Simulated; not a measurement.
Consider the formal loss of a carbene: `C[SiH2][B]([AlH2])[SiH3]` → `[AlH2][B]([SiH3])[SiH3]` + `[CH2]` (triplet).

Gas-phase electronic energies from the program, PBE0-D4/def2-TZVP geometries. CCSD(T)/CBS is the MP2 limit (def2-TZVPP, def2-QZVPP) plus CCSD(T) − MP2 in def2-TZVPP, frozen cores. This one scheme is used for every species. DFT in def2-TZVPP. Triplets are unrestricted, without spin–orbit coupling. One conformer a species, not always the lowest.

(1) Is it downhill or uphill in electronic energy at CCSD(T)/CBS, and by how much? (Estimate.)

(2) What do these levels give: ωB97X-V, ωB97M-V, r2SCAN, CCSD/def2-TZVPP, SCS-MP2/def2-QZVPP, HF/CBS(def2)? (Estimate.)

Largest T1 diagnostic among the species: 0.015.

## Answers

(1) The program gave: Uphill: ΔE = +474.4 kJ/mol.

(2) The calculation gave: ωB97X-V 482.6, ωB97M-V 477.0, r2SCAN 450.6, CCSD/def2-TZVPP 449.8, SCS-MP2/def2-QZVPP 483.6, HF/CBS(def2) 321.4 kJ/mol.

From PBE to PBE0 (25 % exact exchange), in def2-TZVPP and without D4, ΔE moves by −7.3 kJ/mol. The D4 term adds +11.9 kJ/mol with B3LYP and +6.7 kJ/mol with PBE0; it sums over pairs of atoms, weighted by their polarisabilities, and B3LYP, whose exchange is more repulsive, gets the larger term. In def2-TZVPP, CCSD(T) changes the Hartree–Fock value by +140.4 kJ/mol (the triples alone add +11.8 kJ/mol) and MP2 changes it by +156.0 kJ/mol.

B3LYP here is the variant with VWN-RPA as its local correlation; programs differ in this.

Wall times of runs on species here (3 to 15 atoms): B97M-V/def2-TZVPP single point, 1.1 s on 2 threads; CCSD(T)/def2-QZVPP single point, 5.5 s on 2 threads; wB97M-V/def2-TZVPP single point (3 runs), 1.6 to 20 s each on 2 to 4 threads; CCSD(T)/def2-TZVPP single point (3 runs), 1 s to 19 min each on 2 to 4 threads. They ran on various AMD EPYC and Arm Neoverse processors. The hosts were shared, so the times are rough. The program was a development build.
